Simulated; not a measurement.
Problem. Valence configurations of Cm IV (all share [Rn]). All-electron calculation, Dirac Kohn-Sham, PBE, spin-unpolarised, spherical densities, finite nucleus; open shells fill j = l - 1/2 first; Fermi nuclear charge, rms radius 5.8153 fm. Program: a radial shooting solver on a logarithmic mesh with Libxc functionals. Order these by energy: 5f6.5 7s0.5; 5f5 7p2; 5f6 7p1; 5f5.5 6d1 7p0.5; 5f3.5 6d1 7p2.5; 5f6 7s1; 5f5 7s2; 5f6 6d1; 5f6.5 7p0.5; 5f7.

Solution. From the lowest, in eV above it: 5f7 0.000; 5f6.5 7s0.5 3.648; 5f6.5 7p0.5 6.168; 5f6 6d1 7.123; 5f6 7s1 8.336; 5f6 7p1 13.566; 5f5.5 6d1 7p0.5 15.742; 5f5 7s2 22.636; 5f5 7p2 33.869; 5f3.5 6d1 7p2.5 65.705. NIST lists [Rn] 5f7 as the ground configuration; this level of theory agrees among the configurations tried. The energies are those of spherical spin-averaged densities, not of single terms.

Timing: 10 timed runs behind this took 0.21 to 0.23 s of wall time each (median 0.22 s), on one thread (processor not recorded).
